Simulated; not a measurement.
Computed with an electronic-structure code on PBE0-D4/def2-TZVP structures; ΔE is electronic, products minus reactants. CCSD(T)/CBS is the MP2 limit (def2-TZVPP, def2-QZVPP) plus CCSD(T) − MP2 in def2-TZVPP, frozen cores. This one scheme is used for every species. Functionals use def2-TZVPP. B3LYP here is the variant with VWN-RPA as its local correlation; programs differ in this. def2 core potentials past Kr. For Hf, Se outer-core shells are correlated without core-valence functions, which leaves a few kJ/mol of doubt a bond. Scalar relativity is left out up to krypton. One conformer a species, not always the lowest.

Reaction (ligand exchange at the Hf–N bond): `[NH2][Hf]([Cl])([Cl])[Cl]` + `C[SeH]` → `C[Se][Hf]([Cl])([Cl])[Cl]` + NH₃

Problem. Is it downhill or uphill in electronic energy at CCSD(T)/CBS, and by how much? (An estimate is asked.)

Solution. The program gave: Downhill: ΔE = -30.1 kJ/mol.

Problem. What do these levels give: revPBE-D4, B3LYP-D4, r2SCANh-D4, r2SCANh, MP2/def2-SVP, CCSD(T)/def2-SVP? (An estimate is asked.)

Solution. The calculation gave: revPBE-D4 -26.2, B3LYP-D4 -20.6, r2SCANh-D4 -25.7, r2SCANh -23.7, MP2/def2-SVP -19.8, CCSD(T)/def2-SVP -12.1 kJ/mol.

Largest T1 diagnostic among the species: 0.014.

Leaving LDA and LC-ωPBE aside and taking each functional with its dispersion term where it has one, the values, not all of them listed here, spread over 17.8 kJ/mol, from PBE-QIDH to CAM-B3LYP-D4. LDA lies −4.5 kJ/mol from PBE without D4. The D4 term adds −10.2 kJ/mol with B3LYP and −5.9 kJ/mol with PBE0; it sums over pairs of atoms, weighted by their polarisabilities, and B3LYP, whose exchange is more repulsive, gets the larger term.

Wall times of runs on species here (4 to 9 atoms): revPBE-D4/def2-TZVPP single point (4 runs), 0.56 to 78 s each on 2 to 4 threads; LC-wPBE/def2-TZVPP single point (3 runs), 0.75 to 54 s each on 2 to 4 threads; CCSD(T)/def2-QZVPP single point, 10 s on 2 threads; CCSD(T)/def2-TZVPP single point (4 runs), 1.6 s to 3.5 min each on 2 to 4 threads, plus one NVIDIA H100 GPU for one of the runs. They ran on AMD EPYC 7R13 or Arm Neoverse V1 (where recorded). Some hosts and some GPUs were shared, so the times are rough. The program was a development build.
